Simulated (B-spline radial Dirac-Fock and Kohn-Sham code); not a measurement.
## Core and valence levels of Th³⁰⁺

System: the Th³⁰⁺ ion in the configuration [Kr] 4d10 4f14; nuclear rms radius 5.7848 fm (A = 232).

Calculated with a radial B-spline solver, using multi-electron Dirac-Fock with separately optimised hole states, Breit and Lamb-shift corrections added in first order. The model has no electron correlation. Energies are counted from the vacuum level.

All terms are in eV, carry their sign (relaxation lowers the binding energy) and add up to the binding energy; ⟨r⟩ is the mean radius of the orbital in the initial state.

```
  subshell  −ε (Koopmans)  relaxation    Breit      QED  binding energy  ⟨r⟩ (bohr)
    K (1s)       111314.8      -85.81  -443.68  -236.94        110548.4       0.014
   L1 (2s)        21500.5      -45.88   -54.66   -38.72         21361.2       0.058
L2 (2p1/2)        20725.0      -51.30   -90.36    -2.69         20580.7       0.048
L3 (2p3/2)        17284.2      -45.88   -49.23    -4.99         17184.1       0.057
   M1 (3s)         6087.1      -20.75   -11.09    -9.19          6046.1       0.152
M2 (3p1/2)         5736.5      -22.16   -18.52    -0.95          5694.8       0.143
M3 (3p3/2)         4937.4      -19.32    -9.54    -1.38          4907.2       0.161
M4 (3d3/2)         4382.6      -22.61    -8.43     0.57          4352.1       0.139
M5 (3d5/2)         4219.6      -21.66    -5.69     0.16          4192.4       0.144
   N1 (4s)         2166.1       -4.64    -2.90    -2.49          2156.1       0.329
N2 (4p1/2)         2008.1       -4.79    -4.70    -0.25          1998.3       0.328
N3 (4p3/2)         1795.2       -3.70    -2.27    -0.37          1788.9       0.360
N4 (4d3/2)         1541.1       -3.98    -1.77     0.13          1535.5       0.356
N5 (4d5/2)         1500.8       -3.64    -1.10     0.03          1496.1       0.365
N6 (4f5/2)         1167.7       -4.32    -0.45     0.11          1163.0       0.350
N7 (4f7/2)         1157.3       -4.13    -0.14     0.07          1153.1       0.355
```

For the deepest level, K (1s), the Breit terms make up -0.401 % of the binding energy, QED -0.214 % and orbital relaxation -0.078 %.

Spin-orbit splittings: 2p 3396.6 eV, 3p 787.7 eV, 3d 159.8 eV, 4p 209.4 eV, 4d 39.39 eV, 4f 9.93 eV.

Going to the tabulated ground configuration of the next ion removes an electron from N7 (4f7/2), computed at 1153.1 eV. NIST lists 1090 ± 50 eV as the ionisation energy of this species (theoretical), -63.10 eV from the computed value.
